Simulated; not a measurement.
Wavefunction ladder for CH$_{9}$BOSi$_{2}$, SMILES `COB[SiH2][SiH3]`

```xyz
14

C    -1.3979    2.0873   -1.4033
O    -0.9363    0.7804   -1.1111
B     0.3124    0.5337   -0.6909
Si    0.8218   -1.3677   -0.2322
Si    0.6602   -1.6387    2.0907
H    -2.2477    2.3109   -0.7560
H    -1.7294    2.1170   -2.4427
H    -0.6087    2.8270   -1.2452
H     1.0799    1.4558   -0.5546
H    -0.0537   -2.3832   -0.8835
H     2.2359   -1.6522   -0.6134
H     1.5626   -0.6802    2.7867
H     1.0331   -3.0175    2.5092
H    -0.7323   -1.3726    2.5461
```

Total charge 0; spin multiplicity 1. All single points use the PBE0-D4/def2-TZVP geometry. It is one conformer, not always the lowest. Frozen core, restricted reference. CBS rows extrapolate triple and quadruple zeta; past MP2 they add the triple-zeta difference.

```tsv
basis	HF (Eh)	MP2 corr.
def2-TZVPP	-720.61323	-0.76434
def2-QZVPP	-720.63788	-0.81897
```

Problem. Estimate the CCSD correlation energy and the (T) correction in each basis where they were run (hartree).

Solution. 
| basis | CCSD corr. | (T) |
| --- | --- | --- |
| def2-TZVPP | -0.83383 | -0.03091 |
| CBS(def2) | -0.92894 | as TZ |

Wall-clock times of runs on this molecule (14 atoms): PBE0-D4/def2-TZVPP single point, 4.1 s; PBE0-D4/def2-TZVP relaxation, 29 s; MP2/def2-QZVPP single point, 33 s. They ran on 4 threads of Arm Neoverse V2. The hosts were shared, so the times are rough. The program was a development build.
